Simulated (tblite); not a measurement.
Parent: `[CH2:1]=[CH:2][C:3](=[O:4])[SiH2:5][F:6]` with C1–C2–C3–O4 -175°, C2–C3–Si5–F6 48°, C3H5FOSi.

Structures optimised with GFN2-xTB, isolated species. One conformer each, not checked by frequencies here.

```json
{"coordinate of the parent": "C1=C2", "value": "1.327 Å"}
{"coordinate of the parent": "C2–C3", "value": "1.473 Å"}
{"coordinate of the parent": "C3=O4", "value": "1.218 Å"}
{"coordinate of the parent": "C3–Si5", "value": "1.928 Å"}
{"coordinate of the parent": "Si5–F6", "value": "1.616 Å"}
{"coordinate of the parent": "C1–C2–C3", "value": "123.8°"}
{"coordinate of the parent": "C2–C3–O4", "value": "120.4°"}
{"coordinate of the parent": "C2–C3–Si5", "value": "121.6°"}
{"coordinate of the parent": "O4–C3–Si5", "value": "118.0°"}
{"coordinate of the parent": "C3–Si5–F6", "value": "108.3°"}
```

How does the shared frame change in `[CH2:1]=[CH:2][C:3](=[O:4])[Si@@H:5]([CH3:6])[F:7]` with C1–C2–C3–O4 6°, C2–C3–Si5–C6 -106°, C4H7FOSi? Atoms pair as C1 = C1, C2 = C2, C3 = C3, O4 = O4, Si5 = Si5, F6 = F7 (parent first).

| parent | relative | value in the relative | change |
| --- | --- | --- | --- |
| C1=C2 | C1=C2 | 1.328 Å | +0.001 |
| C2–C3 | C2–C3 | 1.479 Å | +0.006 |
| C3=O4 | C3=O4 | 1.218 Å | 0.000 |
| C3–Si5 | C3–Si5 | 1.925 Å | -0.003 |
| Si5–F6 | Si5–F7 | 1.625 Å | +0.009 |
| C1–C2–C3 | C1–C2–C3 | 121.6° | -2.2 |
| C2–C3–O4 | C2–C3–O4 | 121.8° | +1.4 |
| C2–C3–Si5 | C2–C3–Si5 | 118.6° | -3.0 |
| O4–C3–Si5 | O4–C3–Si5 | 119.7° | +1.7 |
| C3–Si5–F6 | C3–Si5–F7 | 106.3° | -2.0 |

Of the parent's bonds, Si5–F6 changes most (+0.009 Å). Bonds of the relative outside the shared frame: Si5–C6 1.892 Å. Point group C1 → C1.

How does the shared frame change in `[CH2:1]=[CH:2][C:3](=[O:4])[Si@@H:5]([F:6])[CH2:7][CH2:8][CH3:9]` with C1–C2–C3–O4 -3°, C2–C3–Si5–F6 13°, C3–Si5–C7–C8 -170°, Si5–C7–C8–C9 -66°, C6H11FOSi? Atoms pair as C1 = C1, C2 = C2, C3 = C3, O4 = O4, Si5 = Si5, F6 = F6 (parent first).

| parent | relative | value in the relative | change |
| --- | --- | --- | --- |
| C1=C2 | C1=C2 | 1.328 Å | +0.001 |
| C2–C3 | C2–C3 | 1.479 Å | +0.006 |
| C3=O4 | C3=O4 | 1.218 Å | 0.000 |
| C3–Si5 | C3–Si5 | 1.923 Å | -0.005 |
| Si5–F6 | Si5–F6 | 1.626 Å | +0.010 |
| C1–C2–C3 | C1–C2–C3 | 121.6° | -2.2 |
| C2–C3–O4 | C2–C3–O4 | 121.7° | +1.3 |
| C2–C3–Si5 | C2–C3–Si5 | 118.3° | -3.3 |
| O4–C3–Si5 | O4–C3–Si5 | 120.0° | +2.0 |
| C3–Si5–F6 | C3–Si5–F6 | 106.6° | -1.7 |

Of the parent's bonds, Si5–F6 changes most (+0.010 Å). Bonds of the relative outside the shared frame: Si5–C7 1.896, C7–C8 1.531, C8–C9 1.522 Å. Point group C1 → C1.

How does the shared frame change in `[CH2:1]=[CH:2][C:3](=[O:4])[Si@H:5]([F:6])[O:7][CH:8]=[O:9]` with C1–C2–C3–O4 12°, C2–C3–Si5–F6 86°, C3–Si5–O7–C8 -171°, Si5–O7–C8–O9 9°, C4H5FO3Si? Atoms pair as C1 = C1, C2 = C2, C3 = C3, O4 = O4, Si5 = Si5, F6 = F6 (parent first).

```csv
parent,relative,value in the relative,change
C1=C2,C1=C2,1.329 Å,+0.002
C2–C3,C2–C3,1.476 Å,+0.003
C3=O4,C3=O4,1.215 Å,-0.003
C3–Si5,C3–Si5,1.924 Å,-0.004
Si5–F6,Si5–F6,1.608 Å,-0.008
C1–C2–C3,C1–C2–C3,121.5°,-2.3
C2–C3–O4,C2–C3–O4,122.4°,+2.0
C2–C3–Si5,C2–C3–Si5,118.9°,-2.7
O4–C3–Si5,O4–C3–Si5,118.6°,+0.6
C3–Si5–F6,C3–Si5–F6,107.1°,-1.2
```

Of the parent's bonds, Si5–F6 changes most (-0.008 Å). Bonds of the relative outside the shared frame: Si5–O7 1.655, O7–C8 1.323, C8=O9 1.188 Å. Point group C1 → C1.

How does the shared frame change in `[CH:1]#[C:2][Si@@H:3]([F:4])[C:5](=[O:6])[CH:7]=[CH2:8]` with C2–Si3–C5–O6 85°, Si3–C5–C7–C8 -176°, C5H5FOSi? Atoms pair as C1 = C8, C2 = C7, C3 = C5, O4 = O6, Si5 = Si3, F6 = F4 (parent first).

```json
{"parent": "C1=C2", "relative": "C8=C7", "value in the relative": "1.328 Å", "change": "+0.001"}
{"parent": "C2–C3", "relative": "C7–C5", "value in the relative": "1.479 Å", "change": "+0.006"}
{"parent": "C3=O4", "relative": "C5=O6", "value in the relative": "1.217 Å", "change": "-0.001"}
{"parent": "C3–Si5", "relative": "C5–Si3", "value in the relative": "1.926 Å", "change": "-0.002"}
{"parent": "Si5–F6", "relative": "Si3–F4", "value in the relative": "1.620 Å", "change": "+0.004"}
{"parent": "C1–C2–C3", "relative": "C8–C7–C5", "value in the relative": "121.7°", "change": "-2.1"}
{"parent": "C2–C3–O4", "relative": "C7–C5–O6", "value in the relative": "122.1°", "change": "+1.7"}
{"parent": "C2–C3–Si5", "relative": "C7–C5–Si3", "value in the relative": "117.8°", "change": "-3.8"}
{"parent": "O4–C3–Si5", "relative": "O6–C5–Si3", "value in the relative": "120.1°", "change": "+2.1"}
{"parent": "C3–Si5–F6", "relative": "C5–Si3–F4", "value in the relative": "106.5°", "change": "-1.8"}
```

Of the parent's bonds, C2–C3 changes most (+0.006 Å). Bonds of the relative outside the shared frame: C1≡C2 1.203, C2–Si3 1.845 Å. Point group C1 → C1.

How does the shared frame change in `[CH2:1]=[CH:2][C:3](=[O:4])[Si@@H:5]([F:6])[CH:7]=[CH2:8]` with C1–C2–C3–O4 5°, C2–C3–Si5–F6 6°, C3–Si5–C7–C8 33°, C5H7FOSi? Atoms pair as C1 = C1, C2 = C2, C3 = C3, O4 = O4, Si5 = Si5, F6 = F6 (parent first).

```json
{"parent": "C1=C2", "relative": "C1=C2", "value in the relative": "1.328 Å", "change": "+0.001"}
{"parent": "C2–C3", "relative": "C2–C3", "value in the relative": "1.478 Å", "change": "+0.005"}
{"parent": "C3=O4", "relative": "C3=O4", "value in the relative": "1.218 Å", "change": "0.000"}
{"parent": "C3–Si5", "relative": "C3–Si5", "value in the relative": "1.923 Å", "change": "-0.005"}
{"parent": "Si5–F6", "relative": "Si5–F6", "value in the relative": "1.624 Å", "change": "+0.008"}
{"parent": "C1–C2–C3", "relative": "C1–C2–C3", "value in the relative": "121.6°", "change": "-2.2"}
{"parent": "C2–C3–O4", "relative": "C2–C3–O4", "value in the relative": "121.8°", "change": "+1.4"}
{"parent": "C2–C3–Si5", "relative": "C2–C3–Si5", "value in the relative": "118.8°", "change": "-2.8"}
{"parent": "O4–C3–Si5", "relative": "O4–C3–Si5", "value in the relative": "119.4°", "change": "+1.4"}
{"parent": "C3–Si5–F6", "relative": "C3–Si5–F6", "value in the relative": "107.2°", "change": "-1.1"}
```

Of the parent's bonds, Si5–F6 changes most (+0.008 Å). Bonds of the relative outside the shared frame: Si5–C7 1.876, C7=C8 1.326 Å. Point group C1 → C1.

All values are computed, not measured.

Timing: 6 timed runs behind this (GFN2-xTB geometry optimisation; inputs of 11 to 20 atoms) took 0.24 to 3.8 s of wall time each (median 1.2 s), on one thread of Arm Neoverse N1 or Arm Neoverse V2. The hosts were shared with other jobs.
